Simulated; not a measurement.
Reactions of CH4BF2Sb, SMILES `FB(F)[CH2][SbH2]`.

Calculated with an electronic-structure code (gas phase, PBE0-D4/def2-TZVP geometries, no zero-point term in ΔE). CCSD(T)/CBS adds triple-zeta CCSD(T) − MP2 to the extrapolated MP2 energy (def2 sets, frozen cores). This one scheme is used for every species. DFT in def2-TZVPP. Elements past krypton have def2 core potentials. For Sb outer-core shells are correlated without core-valence functions, which leaves a few kJ/mol of doubt a bond. One conformer a species, not always the lowest.

```tsv
reaction	CCSD(T)/CBS(def2) (kcal/mol)
`FB(F)[CH2][SbH2]` + `C[SiH2]N` → `N[SiH2][SbH2]` + `CCB(F)F`	3.1
`FB(F)[CH2][SbH2]` + H₂O → `OB(F)F` + `[CH3][SbH2]`	-23.2
`FB(F)[CH2][SbH2]` + ethane → `CC[CH2][SbH2]` + `FBF`	?
`FB(F)[CH2][SbH2]` + CH₃OH → `CO[CH2][SbH2]` + `FBF`	27.4
```

(1) Fill in the missing values. (Estimate.)

Largest T1 diagnostic: 0.013, for `FB(F)[CH2][SbH2]`.

## Answers

(1) The calculation gave: `FB(F)[CH2][SbH2]` + ethane → `CC[CH2][SbH2]` + `FBF`: +16.0 kcal/mol.

Wall times of runs on species here: CCSD(T)/def2-TZVPP single point (12 runs), 0.3 s to 3.4 min each. They ran on 2 to 4 threads of various Arm Neoverse and Intel Xeon processors (where recorded). Some shared hosts; development build.
